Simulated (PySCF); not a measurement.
# Correlation energy of Hs⁹⁴⁺ (hassium, charge +94)

[Ne] 3s2 3p2, high-spin 3P determinant. All numbers are calculated (PySCF 2.14, scalar relativity by spin-free X2C-1e, in an even-tempered Gaussian basis (16 s from 40 bohr⁻², ratio 2.5; 13 p from 52 bohr⁻², ratio 2.5; 4 d from 190 bohr⁻², ratio 2.7; 4 f from 290 bohr⁻², ratio 2.7)). Frozen: 1s2; 12 electrons correlated; the 18 highest virtual orbitals of each spin left out.

```tsv
level	correlation energy (mhartree)
CCSD	-605.35
(T)	-0.14
CCSD(T)	-605.49
```

Diagnostics: T1 = 6.7e-05, D1 = 0.0003, largest double amplitude 0.011.

Is a single reference adequate?

Yes, within this model without spin-orbit coupling: T1 lies below 0.03 and no double amplitude reaches 0.07.

At this charge the one-electron X2C treatment keeps the bare 1/r₁₂, with no two-electron picture change or Breit term. The effect here is smaller than on the frozen 1s shell; and a scalar Hamiltonian misses the large spin-orbit splitting of the p shells, which matters for ns² → np² pairs.

Spin-orbit coupling is strong in this species, so the high-spin LS determinant is a model state.
